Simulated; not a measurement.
Program: an electronic-structure code. Geometries: PBE0-D4/def2-TZVP. ΔE: electronic, gas phase. CCSD(T)/CBS adds triple-zeta CCSD(T) − MP2 to the extrapolated MP2 energy (def2 sets, frozen cores). This one scheme is used for every species. Functionals use def2-TZVPP. One conformer a species, not always the lowest.

Consider the ligand exchange at the Al–S bond: `[SH][Al]([Cl])[Cl]` + ethanol → `CC[O][Al]([Cl])[Cl]` + H₂S.

```
      level  ΔE (kJ/mol)
   PBE-QIDH        -16.6
HF/def2-SVP        -29.5
```

Question: What does CCSD(T)/CBS give? (An estimate is asked.)

Answer: the program gave: -21.6 kJ/mol. The listed levels differ from it by 5.0, -7.9 kJ/mol.

Largest T1 diagnostic among the species: 0.010.

At CCSD(T), def2-SVP lies −8.5 kJ/mol from the extrapolated value and def2-TZVPP −3.2 kJ/mol. In def2-TZVPP, CCSD(T) changes the Hartree–Fock value by +4.3 kJ/mol (the triples alone add +1.8 kJ/mol) and MP2 changes it by +5.6 kJ/mol. Leaving LDA and LC-ωPBE aside and taking each functional with its dispersion term where it has one, the values, not all of them listed here, spread over 18.7 kJ/mol, from CAM-B3LYP-D4 to revPBE-D4. LDA lies −4.9 kJ/mol from PBE without D4.

CCSD(T)/CBS has its own doubt, a few kJ/mol and more with outer-core shells, so smaller differences from it don't rank the levels.

Wall times of runs on species here (3 to 11 atoms): CCSD(T)/def2-SVP single point (4 runs), 0.15 to 5.5 s each; PBE0-D4/def2-TZVP vibrational analysis (4 runs), 2.9 s to 3.1 min each. They ran on 2 to 4 threads of Arm Neoverse V2 or Intel Xeon at 2.8 GHz (where recorded). Some hosts were shared, so the times are rough. The program was a development build.
